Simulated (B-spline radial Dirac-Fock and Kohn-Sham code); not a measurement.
The computed values come from a radial atomic solver: Dirac-Fock (average of configuration) total-energy differences with a finite nucleus, the Breit interaction including its frequency dependence, and self-energy and vacuum-polarisation corrections. Free neutral atoms.

Question: Order these X-ray lines by photon energy, lowest first.
A. Pu Lη
B. Ra Lα2
C. Th Lα2
D. Pb Lβ7
E. No Lη
F. Lr Lβ1

Answer: B (12194.1 eV), C (12807.1 eV), D (12880.4 eV), A (16325.8 eV), E (20572.1 eV), F (23924.5 eV).
